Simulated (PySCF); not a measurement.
A geometry optimisation on `C[C@H](B(F)F)C(C)(C)C`.

Method: PBE0-D3(BJ)/def2-SVP geometry optimisation, gas phase (PySCF 2.14.0). Start geometry: GFN2-xTB. The input is one job of a driver script: a line of settings, then coordinates in Å.

Input:
```
{"job": {"xc": "PBE0", "basis": "def2-SVP", "d3": "d3bj", "grid": 1, "kind": "geom"}, "charge": 0, "multiplicity": 1}
C      1.829553     0.967241    -0.217302
C      0.867429     0.046041     0.551883
B      1.464035    -1.428428     0.606867
F      1.910394    -2.080245    -0.449648
F      1.598486    -2.110178     1.729321
C     -0.585595     0.057783    -0.013162
C     -1.256810     1.404227     0.267299
C     -0.603472    -0.215114    -1.518262
C     -1.380325    -1.041595     0.702108
H      2.785579     1.010152     0.300071
H      2.008331     0.591735    -1.220393
H      1.435491     1.977294    -0.280977
H      0.796588     0.425705     1.577337
H     -2.277809     1.393013    -0.107332
H     -0.730754     2.219200    -0.221592
H     -1.287587     1.603913     1.335780
H     -1.629905    -0.339908    -1.856989
H     -0.053202    -1.122007    -1.754751
H     -0.166343     0.611874    -2.070812
H     -0.976230    -2.024005     0.461998
H     -2.424260    -1.017335     0.396932
H     -1.334005    -0.909978     1.780773
```

Output:
```
step   0  E = -460.30328389  max force = 0.011208
step   1  E = -460.30567334  max force = 0.002831
step   2  E = -460.30594802  max force = 0.001904
step   3  E = -460.30601704  max force = 0.001295
step   4  E = -460.30604513  max force = 0.000561
step   5  E = -460.30606336  max force = 0.000864
step   6  E = -460.30605995  max force = 0.001582
step   7  E = -460.30605716  max force = 0.001440
step   8  E = -460.30606011  max force = 0.000755
step   9  E = -460.30606198  max force = 0.000206
optimisation converged
```

Energies in Eh; «max force» is the largest Cartesian gradient component in Eh/bohr.

Q: How much energy does the optimisation release, in eV?

A: E(step 0) − E(last step) = 0.002778 Eh, which is 0.076 eV.

In short: final energy -460.30606 Eh after 9 steps; dipole 1.67 D.

Q: Give the final coordinates.

A: 0.066 Å rms from the input after alignment:
```
atom  x, y, z in Å
C1     1.4761    0.9615   -0.0989
C2     0.7087   -0.1112    0.6780
B3     1.4607   -1.4845    0.5988
F4     1.9109   -1.9761   -0.5475
F5     1.6967   -2.2273    1.6684
C6    -0.7863   -0.2863    0.2581
C7    -1.5740    0.9742    0.6218
C8    -0.9195   -0.5515   -1.2438
C9    -1.3796   -1.4713    1.0279
H10    2.4801    1.1120    0.3278
H11    1.6131    0.6840   -1.1544
H12    0.9658    1.9359   -0.0689
H13    0.6912    0.1719    1.7455
H14   -2.6388    0.8506    0.3682
H15   -1.2084    1.8584    0.0786
H16   -1.5069    1.1859    1.7008
H17   -1.9752   -0.7206   -1.5077
H18   -0.3495   -1.4406   -1.5533
H19   -0.5634    0.3007   -1.8417
H20   -0.9013   -2.4250    0.7473
H21   -2.4551   -1.5763    0.8167
H22   -1.2590   -1.3453    2.1154
```

Cost: about 4 min of CPU time on one thread; the machine was shared, so the figure is rough.
Labels such as C1 count atoms from 1, the log's own numbers from 0.
